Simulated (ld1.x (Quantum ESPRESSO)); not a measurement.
# Transferability test, PAW potential for Cu (Z = 29)

- Element: Cu (Z = 29)
- Generator: ld1.x (Quantum ESPRESSO) 7.5
- Type: PAW
- Functional: LDA (PZ)
- Relativity: scalar-relativistic
- Frozen core: [Ne]
- Valence charge: 19
- Reference configuration: 3s2 3p6 3d10 4s0 4p0 (charge +1)
- Partial waves: 3s (bound): rcut 0.95, rcutus 1.20 bohr; 4s (bound, empty): rcut 0.95, rcutus 1.20 bohr; 3p (bound): rcut 1.10, rcutus 1.20 bohr; 4p (bound, empty): rcut 1.10, rcutus 1.20 bohr; 3d (bound): rcut 0.75, rcutus 0.80 bohr; 3d channel at -0.55 Ry: rcut 0.75, rcutus 0.80 bohr
- Local potential: all-electron potential smoothed inside 0.85 bohr (lloc = -1)
- Core correction: Bessel-smoothed model core inside 0.55 bohr
- Augmentation charge: PSQ, inside the norm-conserving radii

Energies are relative to the spin-unpolarised reference configuration 3s2 3p6 3d10 4s0 4p0; without spin polarisation the order of configurations can differ from experiment. Spin-polarised rows fill each open shell by Hund’s rule, majority spin first. The frozen-core shift is the all-electron ΔE with the core orbitals held at their reference shape minus the fully relaxed ΔE.

Its overlap operator is not positive definite in a basis up to 400 Ry (lowest eigenvalue p -0.62), so the file is unfit for use: the generalised eigenproblem breaks down once the basis is large enough, and its test numbers describe a broken file.

```tsv
valence configuration	charge	ΔE all-electron (eV)	error AE − PS (meV)	frozen-core shift (meV)
3s2 3p6 3d10 4s1 4p0	0	-8.434	+1.4	-1.6
3s2 3p6 3d9 4s0 4p0	+2	21.687	+1.0	-1.9
3s2 3p6 3d8 4s0 4p0	+3	61.051	+18	-4.9
3s2 3p6 3d9 4s1 4p0	+1	3.467	+4.4	-3.7
3s1 3p6 3d10 4s1 4p0	+1	113.294	-15	+20
3s2 3p6 3d9 4s2 4p0	0	-6.431	+6.9	-4.7
3s2 3p6 3d10 4s0.5 4p0	+0.5	-5.132	+0.6	-0.9
3s2 3p6 3d10 4s1 4p0 (spin-polarised)	0	-8.618	+1.4	-1.6
3s2 3p6 3d9 4s0 4p0 (spin-polarised)	+2	21.445	+0.7	-1.6
```

Levels in the configuration 3s2 3p6 3d9 4s0 4p0 (spin-polarised):

```csv
level,all-electron (eV),pseudo (eV)
3s up,-140.309,-140.297
3p up,-98.073,-98.064
3d up,-30.442,-30.434
3s down,-139.216,-139.205
3p down,-97.009,-97.000
3d down,-29.473,-29.466
```

A variational frozen-core shift is positive and of second order in the change. This column holds negative values, so the frozen-core run of ld1.x carries numerical noise or an error of first order here, and the column gives no more than the rough size of the effect.

The ghost test of this file was not conclusive.

The run behind this took 2.7 s on one thread (processor not recorded).
